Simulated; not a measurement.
Reactions of CH₉BOSi₂, SMILES `C[SiH2]BO[SiH3]`.

Program: an electronic-structure code. Geometries: PBE0-D4/def2-TZVP. ΔE: electronic, gas phase. CCSD(T)/CBS is the MP2 limit (def2-TZVPP, def2-QZVPP) plus CCSD(T) − MP2 in def2-TZVPP, frozen cores. This one scheme is used for every species. def2 core potentials past Kr. For Br, Ga, In, Se outer-core shells are correlated without core-valence functions, which leaves a few kJ/mol of doubt a bond. Scalar relativity is left out up to krypton. Each species was taken in one conformer, which may not be the lowest. Close contacts that the SMILES don't draw, and that count in the energies: Cl···B 2.17 Å in `C[SiH2]BCCl`.

Order these by ΔE at CCSD(T)/CBS, lowest first. (Estimate.)
A. `C[SiH2]BO[SiH3]` + `ClCCCCl` → `C[SiH2]BCCl` + `[SiH3]OCCCl`
B. `C[SiH2]BO[SiH3]` + `NCCO` → `OCCN[SiH3]` + `C[SiH2]BO`
C. `C[SiH2]BO[SiH3]` + `O[SiH2]C(F)Br` → `O[SiH2]BO[SiH3]` + `C[SiH2]C(F)Br`
D. `C[SiH2]BO[SiH3]` + `[SiH3]Br` → `C[SiH2][SiH2]Br` + `BO[SiH3]`
E. `C[SiH2]BO[SiH3]` + `[NH2][InH][Br]` → `C[SiH2]BN` + `[SiH3][O][InH][Br]`
F. `C[SiH2]BO[SiH3]` + `C[SeH]` → `C[SiH2][Se]C` + `BO[SiH3]`
G. `C[SiH2]BO[SiH3]` + `BCN[SiH3]` → `BCN[SiH2]C` + `[SiH3]BO[SiH3]`
H. `C[SiH2]BO[SiH3]` + `[SH][GaH2]` → `C[S][GaH2]` + `[SiH3]BO[SiH3]`

F (-22.4 kcal/mol), E (-11.8 kcal/mol), D (-7.4 kcal/mol), G (-2.3 kcal/mol), C (+0.4 kcal/mol), B (+8.3 kcal/mol), H (+12.8 kcal/mol), A (+40.8 kcal/mol).

Largest T1 diagnostic: 0.014, for `[SiH3]BO[SiH3]`.

Wall times of runs on species here (5 to 15 atoms): PBE0-D4/def2-TZVPP single point (23 runs), 0.9 to 7.5 s each on 2 to 4 threads; CCSD(T)/def2-TZVPP single point (23 runs), 3.2 s to 18 min each on 2 to 4 threads, plus one NVIDIA H100 GPU for 3 of the runs. They ran on various AMD EPYC, Arm Neoverse and Intel Xeon processors (where recorded). Some hosts and some GPUs were shared, and the program was a development build.
